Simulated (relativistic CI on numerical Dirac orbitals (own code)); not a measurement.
Calculated at this level of theory: Dirac-Coulomb-Breit CI, KLI orbitals optimised for each configuration, a model potential for QED, unscaled Slater integrals (own radial code, finite nucleus).

The strongest absorption lines from the ground level of an ion, among the configurations computed and to levels below about 318 eV (vacuum wavelength in Å, gf): 46.939 (1.6), 47.255 (2.9), 49.306 (6.7), 62.976 (13), 64.497 (2.2), 66.547 (1.8), 68.055 (2.7), 77.832 (2).

(1) Which ion is it?
A. Fm²⁸⁺
B. Sg³⁶⁺
C. Lr³³⁺
D. Fm³⁰⁺

## Answers

(1) D. Fm³⁰⁺ has 70 electrons and the ground level 5s2 5p6 5d2 3F_2; the strongest line goes to 5s2 5p6 5d 5f 3G°_3. The pattern of lines fixes the number of electrons, and along that sequence the line energies rise steadily with the charge (about as its square where n changes within one kind of shell, about linearly where n is kept but much faster in heavy ions where fine structure, which grows about as Z⁴, sets the gap, and irregularly where shells cross), which fixes Z. Configurations outside the model, such as inner-shell arrays, can give stronger lines. At this charge energies of transitions that change n are usually good to better than 1 %, and those within a shell (Δn = 0) to a few per cent. Terms inside the open d or f shell come out 10 to 20 % too wide with unscaled integrals.

LS names give the leading component of a level, which can be under half, so a name can repeat, a term be missing and a line seem to break the LS rules.

Time and hardware: the run behind this needed 2.8 s on one thread of Arm Neoverse N1. The host was shared with other jobs, which can slow a run.
